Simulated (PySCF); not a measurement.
## Shifts of the heteroatoms

Bonds (- single, = double, # triple, : aromatic): C1-N2, N2=C3, C3-C4, C4=C5, C5-C6, C6-C7, C7-C4. C1 carries H8, H9, H10; C3 carries H11; C5 carries H12; C6 carries H13, H14; C7 carries H15, H16. Stereochemistry as in C/N=C/C1=CCC1.

[PySCF 2.14.0 with density-fitted response routines: GFN2-xTB geometry; σ from GIAO-PBE0/pcSseg-1; non-relativistic; one computed conformer; no solvent; rapidly exchanging positions averaged]

Question: Predict the $^{15}$N NMR data.

Answer: 
```csv
atoms,environment,σ (ppm),δ (ppm)
N2,imine nitrogen,-117.7,-39.6
```

Shieldings were converted by a linear fit to measured shifts: $^{15}$N: δ = -148.07 − 0.921σ (rms 6.3 ppm, 71 shifts vs CH3NO2, solution or neat liquid). Occasional misses reach two or three times the rms, and more in compound classes unlike the fitted ones.

On a 600 MHz spectrometer $^{15}$N resonates near 60.8 MHz, so 1 ppm is 60.8 Hz.

Cost: the PBE0/pcSseg-1 NMR shielding run behind this (16 atoms in its input) took 26 s (wall time) on one thread of Intel Xeon at 2.7 GHz, with a peak memory of 0.74 GiB. The host was shared with other jobs, which can slow a run.
